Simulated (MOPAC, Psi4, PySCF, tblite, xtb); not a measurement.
Dimer HCl ··· C6F6 (SMILES Cl and Fc1c(F)c(F)c(F)c(F)c1F), singlet at R = 3.06 Å between the centres of mass, closest contact 3.32 Å (lowest of the rigid-body minima from ten starts at GFN2-xTB). Geometry in Å and degrees:

```
C
F 1 1.3312
C 1 1.3882 2 119.95
F 3 1.3313 1 119.98 2 0.02
C 3 1.3882 4 120.01 1 -180.00
F 5 1.3313 3 120.00 4 -0.03
C 1 1.3882 2 120.03 3 -180.00
F 7 1.3313 1 120.03 2 -0.03
C 7 1.3882 8 119.99 1 179.99
F 9 1.3313 7 120.01 8 0.03
C 9 1.3882 10 119.98 7 -180.00
F 11 1.3312 9 119.95 10 -0.02
Cl 5 3.3187 6 114.34 3 90.18
H 13 1.2820 5 162.89 6 -14.79
```

Levels: GFN2-xTB (tblite); SAPT0/jun-cc-pVDZ, frozen core (Psi4); PM7, restricted, heats of formation (MOPAC); PM6, restricted, heats of formation (MOPAC); GFN1-xTB (xtb); RKS-B3LYP/6-31G* = restricted B3LYP/6-31G*, spherical d, no counterpoise correction (PySCF); RMP2/3-21G = restricted MP2 (frozen core)/3-21G, no counterpoise correction (PySCF).

Question: What interaction energy does each level give?

Answer: 
```csv
method,E_int / kJ/mol
PM7,-30.06
GFN2-xTB,-15.28
GFN1-xTB,-9.08
PM6,-3.59
SAPT0/jun-cc-pVDZ,-0.30
RMP2/3-21G,1.54
RKS-B3LYP/6-31G*,9.60
```
